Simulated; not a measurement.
Spin states of KF, started from a rough parent molecule geometry. Each multiplicity (1, 3) was relaxed separately from this start (or a copy with other small noise):

```xyz
2

K     -0.5306    -0.4431    -0.7140
F      0.5306     0.4431     0.7140
```

Charge 0. Energies are electronic, without zero-point terms. Runs at multiplicity 5 are not shown (unconverged, doubtful or too high), so this orders the listed states alone. The multiplicity alone is fixed; the spatial state is the one that the search reached.

Results with PBE0/def2-TZVP (unrestricted):

```csv
state,ΔE (kcal/mol),<S²>,point group,bonding,Hessian
singlet,0.0,0.00,C∞v,same bonds,minimum
triplet,109.3,2.00,C∞v,separated K + F (closest contact K···F 4.4 Å),shallow minimum of a very loose contact (lowest mode 15 cm⁻¹)
```

- singlet: Bond lengths (Å): K1–F2 2.189.
- triplet: Shortest distance (Å): K1···F2 4.36.

triplet: Which piece holds the spin is not read from the run.
triplet: Distances between the pieces and their soft modes are only loosely converged.
